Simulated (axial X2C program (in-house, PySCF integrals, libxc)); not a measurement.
# What spin–orbit coupling does to HAt

Calculated with an axial X2C code built on PySCF integrals. Spin-free means the one-electron spin-free X2C Hamiltonian; two-component (2c) means X2C with spin–orbit coupling and atomic mean-field two-electron Coulomb and Gaunt terms, so the difference of the two also holds small scalar two-electron terms. Basis: At dyall-cv3z [12s14p10d5f1g], H dyall-v3z [6s2p1d] (cores contracted in-house); Gaussian nuclei, density fitting, unrestricted open shells. Masses: At 209.987 u, H 1.008 u.

Spin-free state: M_S = 0, Λ = 0 (closed shell); fragments At + H.

```
  level  Re (Å)  ωe (cm⁻¹)  De (eV)  μ (D)
   PBE0   1.697     2178.6    3.067   0.12
     HF   1.683     2281.0    1.966   0.16
    MP2   1.691     2228.9    2.957    n/a
   CCSD   1.700     2162.0    3.020    n/a
CCSD(T)   1.702     2147.3    3.070    n/a
 PBEsol   1.710     2110.6    3.351   0.15
```

Correlated methods: 8 electrons correlated (number of frozen shells: At 5 s, 4 p, 3 d, 1 f; H none), 164 virtual spin orbitals or spinors in MP2, 80 natural virtuals in coupled cluster.

Dipoles are positive if H is the positive end.

Two-component determinant lowest at the distance of the search:

Ω = 0 (closed shell); fragments At + H.

```csv
level,Re (Å),ωe (cm⁻¹),De (eV),μ (D)
PBE0,1.729,2008.4,2.373,-0.15
HF,1.712,2119.9,1.244,-0.14
MP2,1.717,2081.1,2.253,n/a
CCSD,1.730,1996.7,2.327,n/a
CCSD(T),1.732,1980.9,2.376,n/a
PBEsol,1.744,1935.4,2.646,-0.12
```

Q: From the two tables, how do the constants change at the CCSD(T) level (2c against spin-free)?

A: At the CCSD(T) level Re increases by 0.030 Å and ωe drops by 166.4 cm⁻¹; De changes by -0.694 eV.

The state is one determinant whose occupation by symmetry is held fixed; it was picked as the lowest of a PBE0 search that is not exhaustive. The closed shell is kept restricted, so the energy runs too high when the bond is stretched far. Dissociation energies refer to the lowest single-determinant-based atoms at the same level and basis. CCSD and (T) use frozen natural virtuals with an MP2 correction for the truncation; (T) itself is uncorrected, so its De runs slightly low. Without a current term, density functionals place determinants with orbital angular momentum somewhat too high. With the outer-core shells frozen, correlated bond lengths of heavy atoms tend to come out a few hundredths of an ångström too long.

Cost: 10 timed runs behind this (inputs of 2 atoms) took 1.2 to 10 s of wall time each (median 2.1 s), on one thread of Arm Neoverse V1. The hosts were shared with other jobs, which can slow a run.
